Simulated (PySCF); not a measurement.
The group X on SiH2Cl-X is varied. Isolated molecules, 0 K electronic values unless said otherwise. One relaxed conformer stands for each flexible species; it need not be the lowest. Strings in code marks are SMILES.

All values below come from PySCF with PBE-D3(BJ)/def2-TZVP // PBE0-D4/def2-TZVP. All candidates: neutral, multiplicity 1. Delta-SCF ions had no search for a lower state. 

- vertical ionisation energy (Delta-SCF) = 9.00 eV
- HOMO = -5.77 eV
- LUMO = -2.62 eV

Task: Which member has these values?
A) `CC(=O)[SiH2]Cl` (O–C–Si–Cl torsion 180°)
B) `OB(O)[SiH2]Cl`
C) `B[SiH2]Cl`
D) `F[SiH2]Cl`

Result: A, `CC(=O)[SiH2]Cl` (O–C–Si–Cl torsion 180°). The others give `OB(O)[SiH2]Cl`: 9.81 eV, -6.85 eV, -1.42 eV; `B[SiH2]Cl`: 10.14 eV, -7.05 eV, -3.70 eV; `F[SiH2]Cl`: 11.28 eV, -7.87 eV, -0.83 eV
